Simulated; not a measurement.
`[AlH2][SiH2]S` + `[CH3][AlH][OH]` → `[CH3][Al]([OH])[AlH2]` + `[SiH3]S`  (formal exchange of groups at the Al–Si bond)

Gas-phase electronic energies from the program, PBE0-D4/def2-TZVP geometries. CCSD(T)/CBS adds triple-zeta CCSD(T) − MP2 to the extrapolated MP2 energy (def2 sets, frozen cores). Functionals use def2-TZVPP. B3LYP here is the variant with VWN-RPA as its local correlation; programs differ in this. HSE06 is defined as in plane-wave codes. One conformer a species, not always the lowest.

| level | ΔE (kcal/mol) | difference from CCSD(T)/CBS |
| --- | --- | --- |
| LDA (SPW92) | 1.3 | 0.1 |
| PBE-D4 | 1.2 | 0.0 |
| revPBE-D4 | 1.5 | 0.3 |
| BLYP-D4 | 1.7 | 0.5 |
| r2SCAN-D4 | 1.8 | 0.6 |
| B97M-V | 4.3 | 3.1 |
| PBE0-D4 | 1.3 | 0.1 |
| r2SCANh-D4 | 1.8 | 0.6 |
| r2SCAN0-D4 | 1.8 | 0.6 |
| HSE06-D4 | 1.3 | 0.1 |
| BHLYP-D4 | 1.6 | 0.4 |
| CAM-B3LYP-D4 | 1.6 | 0.4 |
| ωB97X-V | 1.4 | 0.2 |
| ωB97M-V | 2.5 | 1.3 |
| B2PLYP | 1.2 | 0.0 |
| PBE-QIDH | 1.2 | 0.0 |
| PBE | 0.8 | -0.4 |
| BLYP | 0.8 | -0.4 |
| r2SCAN | 1.7 | 0.5 |
| B3LYP | 1.0 | -0.2 |
| r2SCANh | 1.7 | 0.5 |
| r2SCAN0 | 1.7 | 0.5 |
| HSE06 | 0.9 | -0.3 |
| BHLYP | 1.0 | -0.2 |
| CAM-B3LYP | 1.3 | 0.1 |
| LC-ωPBE | 1.5 | 0.3 |
| RPA@PBE/def2-TZVPP | 0.2 | -1.0 |
| HF/def2-SVP | 1.8 | 0.6 |
| MP2/def2-SVP | 2.5 | 1.3 |
| CCSD(T)/def2-SVP | 1.7 | 0.5 |
| HF/def2-TZVPP | 0.4 | -0.8 |
| MP2/def2-TZVPP | 1.5 | 0.3 |
| SCS-MP2/def2-TZVPP | 0.9 | -0.3 |
| CCSD/def2-TZVPP | 0.7 | -0.5 |
| CCSD(T)/def2-TZVPP | 0.7 | -0.5 |
| HF/def2-QZVPP | 0.3 | -0.9 |
| MP2/def2-QZVPP | 1.7 | 0.5 |
| SCS-MP2/def2-QZVPP | 1.2 | 0.0 |
| HF/CBS(def2) | 0.3 | -0.9 |
| CCSD/CBS(def2) | 1.1 | -0.1 |
| CCSD(T)/CBS | 1.2 | 0 |

Largest T1 diagnostic among the species: 0.012.

Leaving LDA and LC-ωPBE aside and taking each functional with its dispersion term where it has one, the values spread over 3.2 kcal/mol, from B2PLYP to B97M-V.

CCSD(T)/CBS has its own doubt, a few kJ/mol and more with outer-core shells, so smaller differences from it don't rank the levels.

Wall times of runs on species here (6 to 10 atoms): CCSD(T)/def2-SVP single point (4 runs), 0.45 to 3.4 s each; PBE-D4/def2-TZVPP single point (4 runs), 1.5 to 3.6 s each; CAM-B3LYP-D4/def2-TZVPP single point (4 runs), 1.9 to 4.6 s each; r2SCANh-D4/def2-TZVPP single point (4 runs), 3 to 7 s each; wB97M-V/def2-TZVPP single point (4 runs), 6.5 to 16 s each; PBE0-D4/def2-TZVP vibrational analysis (4 runs), 28 s to 2.6 min each. They ran on 2 threads of Arm Neoverse V1 (where recorded). Some hosts were shared, so the times are rough. The program was a development build.
